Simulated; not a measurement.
Results of a calculation; reference values are marked as such.
In11+, configuration [Ar] 3d9 4s2 4p6 4d3 (not the ground configuration). Level of theory: scalar-relativistic Kohn-Sham, BLYP, spin-polarised, spherical densities, finite nucleus; open shells are filled with parallel spins first (spin-orbit coupling, left out, can overturn this in heavy ions); Fermi nuclear charge, rms radius 4.6156 fm (a radial shooting solver on a logarithmic mesh with Libxc functionals).

Unscreened Slater integrals over Kohn-Sham orbitals (eV). They are taken over the spin-up orbitals.

\begin{tabular}{lr}
integral & value \\ \hline
F0(4d,4d) & 27.170 \\
F2(4d,4d) & 14.022 \\
F4(4d,4d) & 9.4595 \\
F0(4d,4p) & 28.233 \\
F2(4d,4p) & 14.640 \\
G1(4d,4p) & 18.590 \\
G3(4d,4p) & 11.699 \\
F0(4d,4s) & 28.852 \\
G2(4d,4s) & 14.415 \\
F0(4d,3d) & 35.583 \\
F2(4d,3d) & 8.7396 \\
F4(4d,3d) & 4.1355 \\
G0(4d,3d) & 2.8621 \\
G2(4d,3d) & 3.4291 \\
G4(4d,3d) & 2.6419 \\
F0(4p,4p) & 29.473 \\
F2(4p,4p) & 15.589 \\
F0(4p,4s) & 30.184 \\
G1(4p,4s) & 20.643 \\
F0(4p,3d) & 37.753 \\
F2(4p,3d) & 9.7276 \\
G1(4p,3d) & 3.1444 \\
G3(4p,3d) & 3.1037 \\
F0(4s,4s) & 30.965 \\
F0(4s,3d) & 39.213 \\
G2(4s,3d) & 3.3714 \\
F0(3d,3d) & 77.739 \\
F2(3d,3d) & 38.986 \\
F4(3d,3d) & 24.931 \\
\end{tabular}

Derived for the open shells (J is the average intra-shell exchange parameter used in DFT+U). 3d: Racah B = F2/49 - 5 F4/441 = 0.5130 eV, C = 35 F4/441 = 1.979 eV, C/B = 3.86, F4/F2 = 0.639, J = (F2 + F4)/14 = 4.565 eV. 4d: Racah B = F2/49 - 5 F4/441 = 0.1789 eV, C = 35 F4/441 = 0.7508 eV, C/B = 4.20, F4/F2 = 0.675, J = (F2 + F4)/14 = 1.677 eV.

Cost: the run behind this took 0.19 s on one thread (processor not recorded).
